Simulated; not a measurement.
Reaction (ligand exchange at the Si–N bond): `[SiH3]N[SiH](Cl)Cl` + CH₃NH₂ → `CN[SiH](Cl)Cl` + `N[SiH3]`

Program: an electronic-structure code. Geometries: PBE0-D4/def2-TZVP. ΔE: electronic, gas phase. CCSD(T)/CBS is the MP2 limit (def2-TZVPP, def2-QZVPP) plus CCSD(T) − MP2 in def2-TZVPP, frozen cores. This one scheme is used for every species. Functionals use def2-TZVPP. B3LYP here is the variant with VWN-RPA as its local correlation; programs differ in this. HSE06 is defined as in plane-wave codes. One conformer a species, not always the lowest.

```tsv
level	ΔE (kJ/mol)	difference from CCSD(T)/CBS
LDA (SPW92)	0.6	-6.5
PBE-D4	4.8	-2.3
revPBE-D4	5.3	-1.8
BLYP-D4	4.9	-2.2
r2SCAN-D4	4.6	-2.5
B97M-V	5.3	-1.8
PBE0-D4	5.8	-1.3
B3LYP-D4	5.5	-1.6
r2SCAN0-D4	5.3	-1.8
HSE06-D4	5.9	-1.2
BHLYP-D4	7.1	0.0
CAM-B3LYP-D4	4.4	-2.7
B2PLYP	5.0	-2.1
PBE-QIDH	6.1	-1.0
PBE	3.8	-3.3
revPBE	4.7	-2.4
BLYP	3.3	-3.8
r2SCAN	4.3	-2.8
PBE0	4.8	-2.3
B3LYP	3.8	-3.3
r2SCANh	4.6	-2.5
r2SCAN0	4.9	-2.2
HSE06	4.8	-2.3
BHLYP	4.7	-2.4
CAM-B3LYP	3.1	-4.0
LC-ωPBE	3.8	-3.3
RPA@PBE/def2-TZVPP	8.9	1.8
HF/def2-SVP	8.7	1.6
MP2/def2-SVP	8.4	1.3
CCSD/def2-SVP	9.6	2.5
CCSD(T)/def2-SVP	9.8	2.7
HF/def2-TZVPP	6.6	-0.5
MP2/def2-TZVPP	6.4	-0.7
SCS-MP2/def2-TZVPP	6.9	-0.2
CCSD/def2-TZVPP	7.3	0.2
CCSD(T)/def2-TZVPP	7.6	0.5
HF/def2-QZVPP	6.8	-0.3
MP2/def2-QZVPP	6.2	-0.9
HF/CBS(def2)	6.8	-0.3
CCSD/CBS(def2)	6.9	-0.2
CCSD(T)/CBS	7.1	0
```

Largest T1 diagnostic among the species: 0.010.

Leaving LDA and LC-ωPBE aside and taking each functional with its dispersion term where it has one, the values spread over 2.8 kJ/mol, from CAM-B3LYP-D4 to BHLYP-D4. LDA lies −3.3 kJ/mol from PBE without D4.

CCSD(T)/CBS has its own doubt, a few kJ/mol and more with outer-core shells, so smaller differences from it don't rank the levels.

Wall-clock times of runs on species here (7 to 10 atoms): revPBE-D4/def2-TZVPP single point (4 runs), 0.55 to 2.6 s each; CCSD(T)/def2-SVP single point (4 runs), 0.3 to 4.4 s each; B97M-V/def2-TZVPP single point (4 runs), 2 to 11 s each; PBE0-D4/def2-TZVP vibrational analysis (4 runs), 15 s to 2.9 min each. They ran on 2 to 4 threads of various Arm Neoverse and Intel Xeon processors (where recorded). Some hosts were shared with other jobs. The program was a development build.
